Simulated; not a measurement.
Reactions of CH₅BFN, SMILES `CNBF`.

Computed with an electronic-structure code on PBE0-D4/def2-TZVP structures; ΔE is electronic, products minus reactants. CCSD(T)/CBS adds triple-zeta CCSD(T) − MP2 to the extrapolated MP2 energy (def2 sets, frozen cores). This one scheme is used for every species. Elements past krypton have def2 core potentials. For Sn outer-core shells are correlated without core-valence functions, which leaves a few kJ/mol of doubt a bond. One conformer a species, not always the lowest.

**Question.** Order these by ΔE at CCSD(T)/CBS, lowest first. (Best estimate.)
A. `CNBF` + `BNC` → `BN(C)C` + `NBF`
B. `CNBF` + `C=N` → `C=NBF` + CH₃NH₂
C. `CNBF` + CH₃OH → `OCBF` + CH₃NH₂
D. `CNBF` + `N[CH2][SnH3]` → `FBN[CH2][SnH3]` + CH₃NH₂
E. `CNBF` + `N[SiH](O)F` → `CO[SiH](N)F` + `NBF`

**Answer.** A (-12.9 kJ/mol), D (-0.9 kJ/mol), E (+24.4 kJ/mol), B (+56.7 kJ/mol), C (+138.3 kJ/mol).

Largest T1 diagnostic: 0.014, for `C=NBF`.

Wall-clock times of runs on species here: PBE0-D4/def2-TZVP vibrational analysis (12 runs), 11 s to 5 min each. They ran on 2 to 4 threads of various AMD EPYC and Arm Neoverse processors (where recorded). Some shared hosts; development build.
